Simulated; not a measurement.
Reactions of C2H7AlS (`[CH3][AlH][S]C`).

Calculated with an electronic-structure code (gas phase, PBE0-D4/def2-TZVP geometries, no zero-point term in ΔE). CBS: MP2 limit from def2 TZ/QZ plus the TZ coupled-cluster correction, frozen cores. This one scheme is used for every species. DFT in def2-TZVPP. B3LYP here is the variant with VWN-RPA as its local correlation; programs differ in this. Open shells (•) are unrestricted, without spin–orbit coupling. Elements past krypton have def2 core potentials. For Ge, In, Se, Sn outer-core shells are correlated without core-valence functions, which leaves a few kJ/mol of doubt a bond. Scalar relativity is left out up to krypton. One conformer a species, not always the lowest.

```json
{"reaction": "`[CH3][AlH][S]C` + `[SiH3][SiH2][SeH]` → `[CH3][AlH][SiH2][SeH]` + `CS[SiH3]`", "B3LYP-D4 (kJ/mol)": "59", "CCSD(T)/CBS(def2) (kJ/mol)": "58"}
{"reaction": "`[CH3][AlH][S]C` + `C[CH2][In]([Cl])[CH](C)C` → `C[S][Al]([CH3])[Cl]` + `C[CH2][InH][CH](C)C`", "B3LYP-D4 (kJ/mol)": "-15", "CCSD(T)/CBS(def2) (kJ/mol)": "-16"}
{"reaction": "`[CH3][AlH][S]C` + `F[C](F)F`• → `[CH3][Al][S]C`• + `FC(F)F`", "B3LYP-D4 (kJ/mol)": "-103", "CCSD(T)/CBS(def2) (kJ/mol)": "-109"}
{"reaction": "`[CH3][AlH][S]C` + `C[O][SnH]([Cl])[O][SiH3]` → `[CH3][AlH][O][SiH3]` + `C[O][SnH]([Cl])[S]C`", "B3LYP-D4 (kJ/mol)": "-76", "CCSD(T)/CBS(def2) (kJ/mol)": "-69"}
{"reaction": "`[CH3][AlH][S]C` + `F[CH]1[NH][AlH]1` → `C[C]1(F)[NH][AlH]1` + `C[S][AlH2]`", "B3LYP-D4 (kJ/mol)": "24", "CCSD(T)/CBS(def2) (kJ/mol)": "24"}
{"reaction": "`[CH3][AlH][S]C` + `BO[C](=O)[GeH3]` → `C[S][AlH][GeH3]` + `BOC(C)=O`", "B3LYP-D4 (kJ/mol)": "-41", "CCSD(T)/CBS(def2) (kJ/mol)": "-41"}
{"reaction": "`[CH3][AlH][S]C` + `C[O][InH2]` → `C[S][AlH][O][InH2]` + `CC`", "B3LYP-D4 (kJ/mol)": "-205", "CCSD(T)/CBS(def2) (kJ/mol)": "-213"}
{"reaction": "`[CH3][AlH][S]C` + `[SiH3]`• → `[CH3][Al][S]C`• + SiH₄", "B3LYP-D4 (kJ/mol)": "-41", "CCSD(T)/CBS(def2) (kJ/mol)": "-37"}
{"reaction": "`[CH3][AlH][S]C` + `CNBN` → `CNB(C)N` + `C[S][AlH2]`", "B3LYP-D4 (kJ/mol)": "7", "CCSD(T)/CBS(def2) (kJ/mol)": "6"}
{"reaction": "`[CH3][AlH][S]C` + `COCO` → `COCOC` + `[CH3][AlH][SH]`", "B3LYP-D4 (kJ/mol)": "17", "CCSD(T)/CBS(def2) (kJ/mol)": "21"}
```

Largest T1 diagnostic: 0.017, for `C[O][InH2]`.

Wall-clock times of runs on species here (4 to 19 atoms): PBE0-D4/def2-TZVPP single point (29 runs), 0.45 to 17 s each on 2 to 4 threads, plus one NVIDIA H100 GPU for 4 of the runs; B3LYP-D4/def2-TZVPP single point (29 runs), 0.65 to 22 s each on 2 to 4 threads, plus one NVIDIA H100 GPU for 4 of the runs; CCSD(T)/def2-TZVPP single point (29 runs), 1 s to 15 min each on 2 to 4 threads, plus one NVIDIA H100 GPU for 6 of the runs; PBE0-D4/def2-TZVP vibrational analysis (21 runs), 9 s to 4.1 min each on 2 to 4 threads. They ran on various AMD EPYC, Arm Neoverse and Intel Xeon processors (where recorded). Some hosts and some GPUs were shared, so the times are rough. The program was a development build.
